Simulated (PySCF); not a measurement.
# UHF on Ra⁵³⁺ (radium, charge +53)

Configuration: [Ar] 3d10 4s2 4p5, 2P determinant. All numbers are calculated (PySCF 2.14, the non-relativistic Hamiltonian (point nucleus), in an even-tempered Gaussian basis (17 s from 7.2 bohr⁻², ratio 2.5; 11 p from 9.3 bohr⁻², ratio 2.5; 8 d from 17 bohr⁻², ratio 2.5; 4 f from 48 bohr⁻², ratio 2.7; 4 g from 72 bohr⁻², ratio 2.7)).

```json
{
  "Total energy": "-20970.502075 hartree",
  "One-electron energy": "-24597.1899 hartree",
  "Hartree (Coulomb) energy": "3915.5422 hartree",
  "Exchange energy": "-288.8543 hartree",
  "Kinetic energy": "20967.91734 hartree",
  "⟨S²⟩": "0.7517",
  "⟨L²⟩": "2.005",
  "Sum of ⟨r⟩": "5.768 bohr",
  "Sum of ⟨r²⟩": "1.497 bohr²",
  "Traceless quadrupole moment −½Σ⟨3z² − r²⟩ along its main axis": "0.0537 e·bohr²",
  "Density at the nucleus (Gaussians lack the cusp)": "486000 bohr⁻³",
  "Spin density at the nucleus": "3.92 bohr⁻³"
}
```

```
shell  electrons  mean orbital energy (eV)  spread (eV)  rms radius, mean of both spins (bohr)
 1s α          1                  -95089.1            0                                 0.0199
 1s β          1                  -95086.5            0                                 0.0199
 2s α          1                  -18837.7            0                                 0.0779
 2s β          1                  -18836.2            0                                 0.0779
 2p α          3                  -18279.7        3.517                                 0.0668
 2p β          3                  -18277.1        1.762                                 0.0668
 3s α          1                   -6721.6            0                                  0.188
 3s β          1                   -6719.1            0                                  0.188
 3p α          3                   -6460.0        6.805                                  0.180
 3p β          3                   -6456.2        1.419                                  0.180
 3d α          5                   -5984.7        5.855                                  0.156
 3d β          5                   -5982.8        3.055                                  0.156
 4s α          1                   -3293.3            0                                  0.373
 4s β          1                   -3277.8            0                                  0.373
 4p α          3                   -3169.1        9.427                                  0.366
 4p β          2                   -3162.1            0                                  0.366
```

A non-relativistic calculation at this Z misses sizeable relativistic shifts. Spin-orbit coupling, absent here, splits the open shell strongly.

Spin-orbit constants ζ (cm⁻¹) from the X2C one-electron operator on these orbitals (non-relativistic here): bare nucleus, nucleus screened by l(l+1)(2l+1)/3 electrons, and screened by the Breit-Pauli mean field of the electrons.

```tsv
shell	bare	screened nucleus	mean field
2p	9777000	9554000	9438000
3p	2194000	2144000	2114000
3d	495000	438700	431700
4p	717300	701000	691300
```

To first order the Landé constant is A = -691300 cm⁻¹, so the lowest level has J = 3/2 and lies 42.9 eV below the centre of the term. First order in ζ underestimates the shift of the j = l − 1/2 level at high Z.
